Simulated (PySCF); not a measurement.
# Computed properties of C2H4O2Si, SMILES C#C[SiH](O)O

Si(CCH)(H)(OH)2 (C2H4O2Si), SMILES C#C[SiH](O)O. Geometry optimised at PBE0-D3(BJ)/def2-SVP. The structure was generated by enumeration, and PubChem lists no compound with its InChIKey, so it may never have been made. Other conformers were not sampled. All values are computed for the isolated molecule unless a solvent is named; none is compared with measurement here.

**Structure.** The optimised structure has Cs symmetry. All 21 harmonic modes at PBE0-D3(BJ)/def2-SVP (PySCF) are real, so it is a minimum. With heavy atoms numbered as in [SiH:1]([OH:2])([OH:3])[C:4]#[CH:5], the shortest bond between them is C4–C5 at 1.218 Å and the longest Si1–C4 at 1.842 Å.

**Vibrations.** The strongest infrared lines (harmonic, unscaled, degenerate partners summed) lie at 861 cm⁻¹ (386 km/mol, O 38 %, Si 33 %, H 28 %), 966 cm⁻¹ (200 km/mol, Si 49 %, O 43 %), 765 cm⁻¹ (182 km/mol, H 82 %, O 17 %). The softest mode is at 38 cm⁻¹ and the zero-point energy is 35.6 kcal/mol.

**Electronic structure.** PBE0/def2-TZVP (PySCF) places the frontier levels at -8.46 and -0.49 eV, a gap of 7.97 eV, and gives a dipole moment of 3.04 D and a mean polarisability of 50.4 bohr³. PBE/def2-TZVP (PySCF) at the same geometry gives -7.13 and -1.41 eV, so its gap is 2.25 eV narrower. An orbital gap is neither the optical nor the fundamental gap.

**Excitations.** TDDFT-CAM-B3LYP/def2-SVPD (PySCF) has S1 at 5.92 eV (209 nm, f = 0.000, dark); the most intense of the 10 singlets computed lies at 8.73 eV (f = 0.21). T1 (TDA) is at 4.90 eV. TDDFT-PBE/def2-SVPD (PySCF) puts S1 at 5.77 eV. No vertical singlet excitation falls in the visible range (under 3.1 eV).

**NMR.** GIAO shifts at HF/pcSseg-1 (PySCF) (non-relativistic, atoms alike by connectivity averaged): ¹³C from 88.7 to 107.0 ppm against TMS; ¹H from 2.5 to 4.2 ppm against TMS; ²⁹Si at -52.8 ppm against TMS.
